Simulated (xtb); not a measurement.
xtb input (GFN2-xTB):

```bash
xtb mol.xyz --gfn 2 --sp --chrg 0 --uhf 1
```
mol.xyz:
```
13

C     -2.11899073    -0.17605694    -0.24107760
C     -0.77391354    -0.09433284    -0.08516009
C      0.14048677    -1.16038058     0.12869497
C      1.45477232    -0.64948201     0.23959125
C      1.45115808     0.71157912     0.10826321
C      0.04483036     1.18868065    -0.10885226
H     -2.72602451     0.70525181    -0.39974208
H     -2.62792351    -1.13048039    -0.21126206
H     -0.13724207    -2.20215148     0.19506177
H      2.33485760    -1.25534096     0.40501354
H      2.31282790     1.36027981     0.15079709
H     -0.06777663     1.71787374    -1.06077809
H     -0.27877832     1.88452301     0.67215303
```

Output:

```
-----------------------------------------------------------
     |                   =====================                   |
     |                           x T B                           |
     |                   =====================                   |
     |                         S. Grimme                         |
     |          Mulliken Center for Theoretical Chemistry        |
     |                    University of Bonn                     |
      -----------------------------------------------------------

   xtb is free software: you can redistribute it and/or modify it under
   the terms of the GNU Lesser General Public License as published by
   the Free Software Foundation, either version 3 of the License, or
   (at your option) any later version.

   xtb is distributed in the hope that it will be useful,
   but WITHOUT ANY WARRANTY; without even the implied warranty of
   MERCHANTABILITY or FITNESS FOR A PARTICULAR PURPOSE.  See the
   GNU Lesser General Public License for more details.

   Cite this work as:
   * C. Bannwarth, E. Caldeweyher, S. Ehlert, A. Hansen, P. Pracht,
     J. Seibert, S. Spicher, S. Grimme, WIREs Comput. Mol. Sci., 2020, 11,
     e01493. DOI: 10.1002/wcms.1493

   for GFN2-xTB:
   * C. Bannwarth, S. Ehlert and S. Grimme., J. Chem. Theory Comput., 2019,
     15, 1652-1671. DOI: 10.1021/acs.jctc.8b01176
   for GFN1-xTB:
   * S. Grimme, C. Bannwarth, P. Shushkov, J. Chem. Theory Comput., 2017,
     13, 1989-2009. DOI: 10.1021/acs.jctc.7b00118
   for GFN0-xTB:
   * P. Pracht, E. Caldeweyher, S. Ehlert, S. Grimme, ChemRxiv, 2019, preprint.
     DOI: 10.26434/chemrxiv.8326202.v1
   for GFN-FF:
   * S. Spicher and S. Grimme, Angew. Chem. Int. Ed., 2020, 59, 15665-15673.
     DOI: 10.1002/anie.202004239

   for ALPB and GBSA implicit solvation:
   * S. Ehlert, M. Stahn, S. Spicher, S. Grimme, J. Chem. Theory Comput.,
     2021, 17, 4250-4261. DOI: 10.1021/acs.jctc.1c00471

   for ddCOSMO and CPCM-X implicit solvation:
   * M. Stahn, S. Ehlert, S. Grimme, J. Phys. Chem. A,
     2023, XX, XXXX-XXXX. DOI: 10.1021/acs.jpca.3c04382

   for DFT-D4:
   * E. Caldeweyher, C. Bannwarth and S. Grimme, J. Chem. Phys., 2017,
     147, 034112. DOI: 10.1063/1.4993215
   * E. Caldeweyher, S. Ehlert, A. Hansen, H. Neugebauer, S. Spicher,
     C. Bannwarth and S. Grimme, J. Chem. Phys., 2019, 150, 154122.
     DOI: 10.1063/1.5090222
   * E. Caldeweyher, J.-M. Mewes, S. Ehlert and S. Grimme, Phys. Chem. Chem. Phys.
     2020, 22, 8499-8512. DOI: 10.1039/D0CP00502A

   for sTDA-xTB:
   * S. Grimme and C. Bannwarth, J. Chem. Phys., 2016, 145, 054103.
     DOI: 10.1063/1.4959605

   in the mass-spec context:
   * V. Asgeirsson, C. Bauer and S. Grimme, Chem. Sci., 2017, 8, 4879.
[...]
         :: add. restraining           0.000000000000 Eh    ::
         :: total charge               0.000000000000 e     ::
         :::::::::::::::::::::::::::::::::::::::::::::::::::::

           -------------------------------------------------
          |                Property Printout                |
           -------------------------------------------------

    * Orbital Energies and Occupations

         #    Occupation            Energy/Eh            Energy/eV
      -------------------------------------------------------------
         1        2.0000           -0.6408394             -17.4381
       ...           ...                  ...                  ...
         4        2.0000           -0.5731039             -15.5950
         5        2.0000           -0.5442836             -14.8107
         6        2.0000           -0.5336298             -14.5208
         7        2.0000           -0.5109551             -13.9038
         8        2.0000           -0.5012334             -13.6393
         9        2.0000           -0.4792387             -13.0407
        10        2.0000           -0.4511762             -12.2771
        11        2.0000           -0.4499684             -12.2443
        12        2.0000           -0.4442672             -12.0891
        13        2.0000           -0.4289687             -11.6728
        14        2.0000           -0.4258911             -11.5891
        15        2.0000           -0.4017756             -10.9329
        16        1.0000           -0.3122238              -8.4960 (HOMO)
        17                         -0.2071575              -5.6370 (LUMO)
        18                         -0.1327647              -3.6127
        19                          0.0784230               2.1340
        20                          0.1017341               2.7683
        21                          0.1282879               3.4909
        22                          0.1576660               4.2903
        23                          0.1784086               4.8547
        24                          0.1990613               5.4167
        25                          0.2214663               6.0264
        26                          0.2322026               6.3186
        27                          0.3270715               8.9001
       ...                                ...                  ...
        31                          0.6622760              18.0214
      -------------------------------------------------------------
                  HL-Gap            0.1050663 Eh            2.8590 eV
             Fermi-level           -0.3083451 Eh           -8.3905 eV

     #   Z          covCN         q      C6AA      α(0)
     1   6 C        2.837    -0.104    30.614     9.067
     2   6 C        3.003     0.018    27.585     8.615
     3   6 C        2.980    -0.047    29.164     8.858
     4   6 C        2.964    -0.031    28.782     8.800
     5   6 C        2.970    -0.040    28.992     8.832
     6   6 C        3.862    -0.066    21.720     6.628
     7   1 H        0.925     0.033     2.550     2.497
     8   1 H        0.925     0.036     2.504     2.475
     9   1 H        0.926     0.029     2.595     2.519
    10   1 H        0.926     0.027     2.633     2.538
    11   1 H        0.926     0.028     2.613     2.528
    12   1 H        0.924     0.059     2.214     2.327
    13   1 H        0.924     0.059     2.214     2.327

 Mol. C6AA /au·bohr⁶  :       1811.984436
 Mol. C8AA /au·bohr⁸  :      43271.964072
 Mol. α(0) /au        :         68.010743

Wiberg/Mayer (AO) data.
largest (>0.10) Wiberg bond orders for each atom

 ---------------------------------------------------------------------------
     #   Z sym  total        # sym  WBO       # sym  WBO       # sym  WBO
 ---------------------------------------------------------------------------
     1   6 C    3.886 --     2 C    1.643     7 H    0.980     8 H    0.977
                             3 C    0.117     5 C    0.102
     2   6 C    3.987 --     1 C    1.643     3 C    1.271     6 C    1.002
     3   6 C    3.861 --     4 C    1.329     2 C    1.271     9 H    0.973
                             1 C    0.117     5 C    0.109
     4   6 C    3.990 --     5 C    1.603     3 C    1.329    10 H    0.971
     5   6 C    3.901 --     4 C    1.603     6 C    1.047    11 H    0.974
                             3 C    0.109     1 C    0.102
     6   6 C    3.998 --     5 C    1.047     2 C    1.002    13 H    0.940
                            12 H    0.940
     7   1 H    0.999 --     1 C    0.980
     8   1 H    0.998 --     1 C    0.977
     9   1 H    0.999 --     3 C    0.973
    10   1 H    0.999 --     4 C    0.971
    11   1 H    0.999 --     5 C    0.974
    12   1 H    0.996 --     6 C    0.940
    13   1 H    0.996 --     6 C    0.940
 ---------------------------------------------------------------------------

Topologies differ in total number of bonds
Writing topology from bond orders to xtbtopo.mol

molecular dipole:
                 x           y           z       tot (Debye)
 q only:        0.024       0.225      -0.019
   full:        0.040       0.262      -0.020       0.675
molecular quadrupole (traceless):
                xx          xy          yy          xz          yz          zz
 q only:       -0.387      -0.105       1.243       0.071      -0.217      -0.856
  q+dip:        0.805      -0.070       3.129       0.601      -0.701      -3.934
   full:       -0.159      -0.106       2.072       0.232      -0.402      -1.912
Note: The following floating-point exceptions are signalling: IEEE_UNDERFLOW_FLAG IEEE_DENORMAL
normal termination of xtb

           -------------------------------------------------
          | TOTAL ENERGY              -16.326605808630 Eh   |
          | GRADIENT NORM               0.015472786600 Eh/α |
          | HOMO-LUMO GAP               2.858998734120 eV   |
           -------------------------------------------------

------------------------------------------------------------------------
------------------------------------------------------------------------
 total:
 SCF:
```
